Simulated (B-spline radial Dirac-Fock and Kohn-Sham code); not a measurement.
**Hs⁷⁺: photoemission with 300 eV photons**

System: Hs⁷⁺ in the configuration [Rn] 5f14 6d1 (predicted ground configuration).

Calculated with a radial finite-basis atomic code, using independent-particle photoionisation in a Dirac-Hartree-Slater potential with a Latter tail, all multipoles, thresholds from Dirac-Fock ΔSCF. The asymmetry parameter β is from the dipole term alone. Kinetic energies are from the vacuum level. Open shells are spread statistically over j, without multiplet splitting.

```tsv
subshell	electrons	binding (eV)	kinetic (eV)	σ (kb)	β
5f5/2	6	143.0	157.0	62.4	0.84
5f7/2	8	138.6	161.4	77.4	0.04
6s	2	205.8	94.20	37.7	-0.61
6p1/2	2	167.6	132.4	64.2	1.16
6p3/2	4	133.0	167.0	?	?
6d3/2	0.4	90.81	209.2	2.48	-0.58
6d5/2	0.6	87.95	212.1	5.14	-0.54
```

Task: What are σ and β for 6p3/2?

Result: σ = 84.5 kb, the largest of all subshells and 25 % of the total, and β = -0.43.
